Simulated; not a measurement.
Species: Th2+. Configuration: [Rn] 5f1 6d1. All-electron calculation, Dirac Kohn-Sham, BP86, spin-unpolarised, spherical densities, finite nucleus; open shells fill j = l - 1/2 first; Fermi nuclear charge, rms radius 5.7848 fm. Program: a radial shooting solver on a logarithmic mesh with Libxc functionals.

Spin-orbit splittings of the eigenvalues, e(l+1/2) - e(l-1/2), with zeta = 2 splitting/(2l+1) and mean radii in bohr:

shell	occ.	splitting (eV)	zeta (eV)	<r> j=l-1/2	<r> j=l+1/2
2p	6	3434	2289	0.04745	0.05741
3p	6	786.4	524.2	0.1430	0.1610
3d	10	161.4	64.56	0.1390	0.1443
4p	6	202.6	135.1	0.3303	0.3663
4d	10	37.48	14.99	0.3643	0.3753
4f	14	9.555	2.730	0.3677	0.3732
5p	6	46.34	30.89	0.7292	0.8088
5d	10	6.780	2.712	0.9169	0.9459
5f	1	0.5958	0.1702	1.642	1.690
6p	6	7.502	5.001	1.743	1.967
6d	1	0.5990	0.2396	2.804	2.903
7p	0	1.216	0.8108	4.283	4.753

Time and hardware: the calculation behind this needed 0.22 s on one thread (processor not recorded).
